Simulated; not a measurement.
Dispersion coefficients C6 (hartree bohr^6) between ground-configuration atoms and ions, from the Casimir-Polder integral (3/pi) of alpha_A(iw) alpha_B(iw). Calculated with a radial shooting solver on a logarithmic mesh with Libxc functionals: scalar-relativistic Kohn-Sham, PBE, spin-polarised, spherical densities, finite nucleus; open shells are filled with parallel spins first (spin-orbit coupling, left out, can overturn this in heavy ions); Fermi nuclear charge, rms radius of each element as measured or else 0.836 A^(1/3) + 0.57 fm. Response by self-consistent Sternheimer equations with the Hartree and adiabatic LDA kernel, the relativistic mass of each level held fixed and spin-orbit coupling left out. For heavy and open-shell atoms this level of theory can miss by tens of per cent.

| C6 | Cs3+ | Fr2+ | Al | Pa | Gd2+ | Hf | Kr3+ | B+ |
|---|---|---|---|---|---|---|---|---|
| Cs3+ | 54.67 |  |  |  |  |  |  |  |
| Fr2+ | 84.08 | 129.8 |  |  |  |  |  |  |
| Al | 137.3 | 220.5 | 584.2 |  |  |  |  |  |
| Pa | 297.1 | 475.6 | 1266 | 2768 |  |  |  |  |
| Gd2+ | 65.69 | 101.7 | 183.6 | 398.3 | 80.51 |  |  |  |
| Hf | 211.0 | 336.8 | 858.0 | 1865 | 279.3 | 1266 |  |  |
| Kr3+ | 34.13 | 52.44 | 84.49 | 182.9 | 40.91 | 130.0 | 21.32 |  |
| B+ | 35.15 | 55.67 | 123.8 | 264.6 | 44.79 | 183.4 | 21.74 | 28.39 |

Static polarisabilities (bohr^3): Cs3+ ([Kr] 4d10 5s2 5p4) 8.877, Fr2+ ([Hg] 6p5) 14.73, Al ([Ne] 3s2 3p1) 66.70, Pa ([Rn] 5f2 6d1 7s2) 160.3, Gd2+ ([Xe] 4f7 5d1) 14.26, Hf ([Xe] 4f14 5d2 6s2) 99.03, Kr3+ ([Ar] 3d10 4s2 4p3) 5.389, B+ ([He] 2s2) 10.53. The combination rule 2 Ca Cb / ((alpha_b/alpha_a) Ca + (alpha_a/alpha_b) Cb) gives 859.8 for Hf-Al, against 858.0 from the integral.

Cost: 8 timed runs behind this took 0.13 to 3.4 s of wall time each (median 1.4 s), on one thread (processor not recorded).
